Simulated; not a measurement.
All-electron atom: Cl III in [Ne] 3s2 3p3. Method: non-relativistic Kohn-Sham, PBEsol, spin-polarised, spherical densities, point nucleus; open shells are filled with parallel spins first; computed with a radial shooting solver on a logarithmic mesh with Libxc functionals.

X-ray form factor f0, the Fourier transform of the density (f0(0) = 15):

| sin(theta)/lambda (1/angstrom) | f0 (electrons) |
|---|---|
| 0.05 | 14.723 |
| 0.1 | 13.962 |
| 0.15 | 12.894 |
| 0.2 | 11.723 |
| 0.25 | 10.612 |
| 0.3 | 9.653 |
| 0.4 | 8.243 |
| 0.5 | 7.303 |
| 0.6 | 6.559 |
| 0.8 | 5.200 |
| 1 | 3.988 |
| 1.25 | 2.857 |
| 1.5 | 2.149 |
| 2 | 1.496 |

Cost: the run behind this took 0.12 s of wall time on one thread (processor not recorded).
